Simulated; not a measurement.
Ionisation ladder of astatine, from At I to At XXII. Each ion is in the ground configuration listed by NIST, and IE = E(next ion) - E(this ion). Calculated with a radial shooting solver on a logarithmic mesh with Libxc functionals: scalar-relativistic Kohn-Sham, PBEsol, spin-polarised, spherical densities, finite nucleus; open shells are filled with parallel spins first (spin-orbit coupling, left out, can overturn this in heavy ions); Fermi nuclear charge, rms radius 5.5391 fm.

species,configuration,E (hartree),"IE, Delta-SCF (eV)",-e(HOMO) (eV),HOMO,<r> HOMO (bohr),"IE, NIST (eV)",kind,error (eV)
At I,[Hg] 6p5,-22854.0182,9.991,6.388,6p down,2.64,9.318,exp.,+0.674
At II,[Hg] 6p4,-22853.6510,17.626,13.725,6p down,2.48,17.88,semi-emp.,-0.254
At III,[Hg] 6p3,-22853.0032,28.563,24.059,6p up,2.34,26.58,semi-emp.,+1.983
At IV,[Hg] 6p2,-22851.9536,37.854,33.168,6p up,2.25,39.650,semi-emp.,-1.796
At V,[Hg] 6p1,-22850.5625,47.392,42.620,6p up,2.17,50.390,semi-emp.,-2.998
At VI,[Hg],-22848.8209,74.827,68.997,6s,1.77,72,theory,+2.827
At VII,[Xe] 4f14 5d10 6s1,-22846.0710,88.087,82.070,6s up,1.73,85,theory,+2.987
At VIII,[Xe] 4f14 5d10,-22842.8339,132.76,123.24,5d,1.08,130,theory,+2.7
At IX,[Xe] 4f14 5d9,-22837.9549,152.30,142.51,5d down,1.06,149,theory,+3.3
At X,[Xe] 4f14 5d8,-22832.3581,172.33,162.31,5d down,1.04,169,theory,+3.3
At XI,[Xe] 4f14 5d7,-22826.0249,192.81,182.59,5d down,1.02,192,theory,+0.7
At XII,[Xe] 4f14 5d6,-22818.9392,213.66,203.28,5d down,1.01,212,theory,+1.7
At XIII,[Xe] 4f14 5d5,-22811.0874,241.21,230.26,5d up,0.990,236,theory,+5.2
At XIV,[Xe] 4f14 5d4,-22802.2233,263.61,252.47,5d up,0.975,263,theory,+0.6
At XV,[Xe] 4f14 5d3,-22792.5357,286.40,275.08,5d up,0.960,287,theory,-0.6
At XVI,[Xe] 4f14 5d2,-22782.0109,309.51,298.05,5d up,0.947,311,theory,-1.5
At XVII,[Xe] 4f14 5d1,-22770.6365,332.90,321.33,5d up,0.934,335,theory,-2.1
At XVIII,[Xe] 4f14,-22758.4025,449.34,436.40,5p,0.821,452,theory,-2.7
At XIX,[Kr] 4d10 4f14 5s2 5p5,-22741.8895,475.87,462.93,5p down,0.814,481,theory,-5.1
At XX,[Kr] 4d10 4f14 5s2 5p4,-22724.4014,502.35,489.47,5p down,0.806,510,theory,-7.6
At XXI,[Kr] 4d10 4f14 5s2 5p3,-22705.9403,535.86,522.42,5p up,0.799,540,theory,-4.1
At XXII,[Kr] 4d10 4f14 5s2 5p2,-22686.2477,563.48,550.05,5p up,0.791,600,theory,-36.5

Reference values: NIST Atomic Spectra Database (exp. = measured, semi-emp. = semi-empirical, theory = theoretical value adopted there). Errors are taken from the NIST values before rounding. The ionisation energy per charge of the ion left behind rises most, in proportion, at At VIII ([Xe] 4f14 5d10), from 12.584 to 16.596 eV. Against the entries that are not theoretical the mean signed error is +0.6 % and the largest +7.5 %. Open shells are spherical and high-spin; term and fine-structure splittings are not resolved. Spin-orbit splitting is averaged out at the scalar-relativistic level.

Timing: 23 timed runs behind this took 0.31 to 0.4 s of wall time each (median 0.33 s), on one thread (processor not recorded).
